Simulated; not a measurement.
## 1,2-elimination

Start structure (SiNH₅O₂, singlet), relaxed at PBE0-D4/def2-TZVP:

```
9
angstrom
Si -0.2810 -0.2664 -0.0076
H -1.6999 -0.4282 -0.4077
N 0.2326 1.1775 -0.7441
H -0.2569 1.5238 -1.5525
O 0.6168 -1.5612 -0.4574
O -0.1135 -0.2230 1.6286
H 1.2013 1.4542 -0.7507
H 0.7683 -2.2245 0.2179
H -0.4679 0.5478 2.0735
```

The step: SiNH₅O₂ ([NH2][SiH]([OH])[OH]) → SiNH₃O₂ ([NH][Si]([OH])[OH]) + H₂; bonds formed: H2–H4; bonds broken: Si1–H2, N3–H4. Computed with an electronic-structure code (basis: def2-TZVPP and def2-QZVPP); correlated methods freeze the cores. Extrapolation: Hartree–Fock as exp(−7.88 √X), correlation as X^−2.97. Energies below are by CCSD(T) at an estimated basis limit (MP2 extrapolated from triple and quadruple zeta, plus CCSD(T) − MP2 in triple zeta).

Task: What are the electronic barrier and the energy of the step, from the start structure to the end structure? (To be estimated.)

Result: By the calculation: Barrier 306.5 kJ/mol; step energy 237.7 kJ/mol (uphill); reverse barrier, their difference, 68.7 kJ/mol. Barrier and step energy count from the start structure, the reverse barrier from the end structure.

The saddle point: One imaginary mode of 979i cm⁻¹.
```json
{"pair": "H2–H4", "start (Å)": "2.68", "saddle (Å)": "0.91", "end (Å)": "0.75"}
{"pair": "Si1–H2", "start (Å)": "1.48", "saddle (Å)": "1.77", "end (Å)": "2.99"}
{"pair": "N3–H4", "start (Å)": "1.01", "saddle (Å)": "1.56", "end (Å)": "3.06"}
```

Zero-point energy (harmonic, PBE0-D4): ZPE is 166.9 kJ/mol at the start and 152.3 kJ/mol at the saddle, so the barrier goes from 306.5 to 291.8 kJ/mol.

First-order rate constant out of the start structure at 498 K by transition-state theory, with harmonic vibrational free energies alone and no tunnelling: ΔA‡ = 296.8 kJ/mol, so k = (kB T/h) exp(−ΔA‡/kB T) ≈ 10^-18 s⁻¹ (an order of magnitude at best: rotation, the number of equivalent paths and anharmonicity are left out).

No T1 diagnostic of these runs exceeds 0.015.

Labels in which every atom is bracketed show which atoms are joined, not bond orders.

For scale, one of the runs: CCSD(T)/def2-TZVPP, 205 basis functions, launched by `dft run in.yaml --threads 4 --pin off --events-out ev --progress --plain --max-ram 9574MiB`. Hardware: 4 CPU threads of an Intel Xeon, shared host. Wall time 67 s; peak host memory 2.7 GiB.
